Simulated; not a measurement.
Reactions of `C#[C][AlH][NH2]`.

Computed with an electronic-structure code on PBE0-D4/def2-TZVP structures; ΔE is electronic, products minus reactants. CBS: MP2 limit from def2 TZ/QZ plus the TZ coupled-cluster correction, frozen cores. This one scheme is used for every species. For Ge outer-core shells are correlated without core-valence functions, which leaves a few kJ/mol of doubt a bond. Scalar relativity is left out up to krypton. One conformer a species, not always the lowest.

Question: Order these by ΔE at CCSD(T)/CBS, lowest first. (Estimate.)
A. `C#[C][AlH][NH2]` + GeH₄ → `C#[C][AlH][GeH3]` + NH₃
B. `C#[C][AlH][NH2]` + `CBBF` → `C#[C][AlH][F]` + `CBBN`
C. `C#[C][AlH][NH2]` → `N=[C]1[CH2][AlH]1`
D. `C#[C][AlH][NH2]` + CH₃NH₂ → `C[NH][AlH][NH2]` + `C#C`
E. `C#[C][AlH][NH2]` + H₂O → `C#[C][AlH][OH]` + NH₃
F. `C#[C][AlH][NH2]` + `C=C([SiH3])NC` → `C[NH][AlH][NH2]` + `C#CC(=C)[SiH3]`
G. `C#[C][AlH][NH2]` + HCl → `[NH2][AlH][Cl]` + `C#C`
H. `C#[C][AlH][NH2]` → `C[C]1=[N][AlH]1`

Answer: G (-24.6 kcal/mol), B (-21.6 kcal/mol), F (-12.9 kcal/mol), E (-9.8 kcal/mol), D (-4.7 kcal/mol), A (+16.9 kcal/mol), H (+34.7 kcal/mol), C (+58.9 kcal/mol).

Largest T1 diagnostic: 0.017, for `C[C]1=[N][AlH]1`.

Wall-clock times of runs on species here (2 to 14 atoms): PBE0-D4/def2-TZVP relaxation (18 runs), 0.65 to 74 s each on 2 to 4 threads; PBE0-D4/def2-TZVP vibrational analysis (16 runs), 0.8 s to 3.4 min each on 2 threads. They ran on various AMD EPYC, Arm Neoverse and Intel Xeon processors (where recorded). Some hosts were shared, so the times are rough. The program was a development build.
